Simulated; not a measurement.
Total energies of RuCp(cyclohexadienyl) (C11H12Ru) from the program at PBE-D4/def2-TZVP, gas phase (1 Eh = 27.2114 eV = 2625.5 kJ/mol). The reference geometry is relaxed at PBE-D4/def2-SVP.

```json
{"state": "charge 0 singlet", "geometry": "reference", "energy (Eh)": "-521.00064"}
{"state": "charge 1 doublet", "geometry": "reference", "energy (Eh)": "-520.74371"}
{"state": "charge 1 doublet", "geometry": "relaxed at PBE-D4/def2-SVP", "energy (Eh)": "-520.75791"}
{"state": "charge -1 doublet", "geometry": "reference", "energy (Eh)": "-520.95253"}
{"state": "charge -1 doublet", "geometry": "relaxed at PBE-D4/def2-SVP", "energy (Eh)": "-520.97162"}
{"state": "charge 0 triplet", "geometry": "relaxed at PBE-D4/def2-SVP", "energy (Eh)": "-520.91357"}
{"state": "free Ru atom (quintet)", "geometry": "–", "energy (Eh)": "-94.81719"}
{"state": "free C atom (triplet)", "geometry": "–", "energy (Eh)": "-37.79597"}
{"state": "free H atom (doublet)", "geometry": "–", "energy (Eh)": "-0.49962"}
```

In the def2 sets Ru takes a core potential; there is no spin–orbit coupling. Single mean-field runs in def2-TZVP are fitted with def2-universal-jkfit.

Question: Work out the vertical ionisation energy to the doublet.

Answer: E(charge 1 doublet) − E(charge 0 singlet) = -520.74371 − (-521.00064) = 0.25693 Eh = 6.99 eV. For comparison, −ε of the highest occupied level is 4.49 eV at this level, 2.50 eV less.

Question: Work out the vertical electron affinity, to the doublet.

Answer: E(charge 0 singlet) − E(charge -1 doublet) = -521.00064 − (-520.95253) = -0.04811 Eh = -1.31 eV; negative, so the extra electron isn't bound. The basis lacks diffuse functions, which makes affinities too small.

Question: Give the fundamental gap IE − EA, the Mulliken electronegativity (IE + EA)/2 and the hardness (IE − EA)/2.

Answer: From the values in Eh: IE − EA = 0.25693 − (-0.04811) = 0.30504 Eh = 8.30 eV; (IE + EA)/2 = 2.84 eV; (IE − EA)/2 = 4.15 eV. The HOMO–LUMO gap of the same run is 3.71 eV, 4.59 eV smaller than the fundamental gap.

Question: How much does the charge 1 doublet relax, and what is the adiabatic ionisation energy?

Answer: Relaxation: -520.74371 − (-520.75791) = 0.01420 Eh = 0.39 eV. Adiabatic ionisation energy: 0.24273 Eh = 6.61 eV, without zero-point energy. 

Question: How much does the charge -1 doublet relax, and what is the adiabatic electron affinity?

Answer: Relaxation: -520.95253 − (-520.97162) = 0.01909 Eh = 0.52 eV. Adiabatic electron affinity: -0.02902 Eh = -0.79 eV, without zero-point energy. 

Question: Which of the charge 0 states is lowest, and how far above it are the others?

Answer: The singlet. triplet: -520.91357 − (-521.00064) = 0.08707 Eh = 228.6 kJ/mol. A quintet, which d6 allows, wasn't run and may lie lower.

Question: What is the binding energy per atom against free atoms?

Answer: Atoms: 1 × (-94.81719) + 11 × (-37.79597) + 12 × (-0.49962) = -516.56830 Eh. Binding: -516.56830 − (-521.00064) = 4.43234 Eh = 120.61 eV, or 5.03 eV for each of 24 atoms (no zero-point energy, no counterpoise term).

At PBE-D4/def2-TZVP the highest occupied level of the charge -1 doublet lies above zero (up to 3.12 eV). By energy differences it is unbound by 1.31 eV (vertical, to the charge 0 singlet, at PBE-D4/def2-TZVP) and held by the finite basis. At PBE-D4/def2-TZVP the highest occupied level of the relaxed charge -1 doublet lies above zero (up to 2.23 eV). By energy differences, losing it releases 0.79 eV (each at its own geometry, to the charge 0 singlet, at PBE-D4/def2-TZVP). At PBE-D4/def2-TZVP the gap within one spin of the charge -1 doublet nearly closes, so an electron or hole may be smeared out by delocalisation error.

Timing: 6 timed runs behind this (PBE-D4/def2-TZVP single point; inputs of 24 atoms) took 3.4 to 7.5 s of wall time each (median 4.8 s), on one NVIDIA H100 GPU, with 2 threads of AMD EPYC 7R13. Launch command: `dft run in.yaml --threads 2 --pin off --events-out ev --progress --plain --max-ram 22528MiB --backend cuda --devices 0, --max-vram 18GiB`. The hosts and some GPUs were shared with other jobs. The program was a development build.
